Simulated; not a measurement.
Gas-phase electronic energies from the program, PBE0-D4/def2-TZVP geometries. CBS: MP2 limit from def2 TZ/QZ plus the TZ coupled-cluster correction, frozen cores. This one scheme is used for every species. Functionals use def2-TZVPP. One conformer a species, not always the lowest.

`CC(=S)CF` + BH₃ → `BCC(C)=S` + H–F  (formal exchange of groups at a C–F bond)

Q: Is it downhill or uphill in electronic energy at CCSD(T)/CBS, and by how much? (An estimate is asked.)

A: The calculation gave: Downhill: ΔE = -1.11 eV.

Q: What do these levels give: PBE-D4, ωB97X-V, ωB97M-V, PBE0, HF/def2-TZVPP, MP2/def2-QZVPP? (An estimate is asked.)

A: Computed: PBE-D4 -1.06, ωB97X-V -0.94, ωB97M-V -1.00, PBE0 -1.04, HF/def2-TZVPP -0.78, MP2/def2-QZVPP -1.20 eV.

Largest T1 diagnostic among the species: 0.015.

In def2-TZVPP, CCSD(T) changes the Hartree–Fock value by −0.27 eV (the triples alone add −0.02 eV) and MP2 changes it by −0.38 eV. The D4 term adds −0.07 eV with B3LYP and −0.04 eV with PBE0; it sums over pairs of atoms, weighted by their polarisabilities, and B3LYP, whose exchange is more repulsive, gets the larger term.

B3LYP here is the variant with VWN-RPA as its local correlation; programs differ in this.

Wall-clock times of runs on species here (2 to 12 atoms): B97M-V/def2-TZVPP single point (3 runs), 0.45 to 7.5 s each; CCSD(T)/def2-TZVPP single point (4 runs), 0.25 s to 3.1 min each. They ran on 2 to 4 threads of Arm Neoverse V1 or Arm Neoverse V2 (where recorded). Some hosts were shared, so the times are rough. The program was a development build.
